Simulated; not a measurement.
S3+, 13 electrons, occupied as [He] 2s2 2p4 3s2 3p3 (not the ground configuration).

All-electron calculation, scalar-relativistic Kohn-Sham, PBE, spin-polarised, spherical densities, point nucleus; open shells are filled with parallel spins first. Program: a radial shooting solver on a logarithmic mesh with Libxc functionals.

Energy parts (eV):
part                      energy
total                 -10441.786
kinetic                10486.474
electron-nucleus      -24017.040
Hartree                 3706.517
exchange-correlation    -617.737

Orbitals (lengths in bohr, moments of r in powers of bohr; r(max) is where P^2 peaks):
orbital  occ.  eigenvalue (eV)   r(max)      <r>    <r^2>
1s up       1        -2526.762  0.06331  0.09684  0.01262
1s down     1        -2521.509  0.06325  0.09666  0.01257
2s up       1        -302.6483   0.3770   0.4562   0.2462
2s down     1        -293.4481   0.3791   0.4598   0.2501
2p up       3        -252.3685   0.3112   0.4107   0.2081
2p down     1        -241.6988   0.3144   0.4158   0.2136
3s up       1         -63.0894    1.212    1.365    2.127
3s down     1         -57.7647    1.225    1.393    2.223
3p up       3         -50.1530    1.254    1.439    2.397
3p down     0         -45.0254    1.276    1.486    2.568

The highest occupied level is 3p up at -50.153 eV. The density falls to 0.001 e/bohr^3 at r = 3.04 bohr. Spin moment in Bohr magnetons: 5.

Time and hardware: the calculation behind this needed 0.09 s on one thread (processor not recorded).
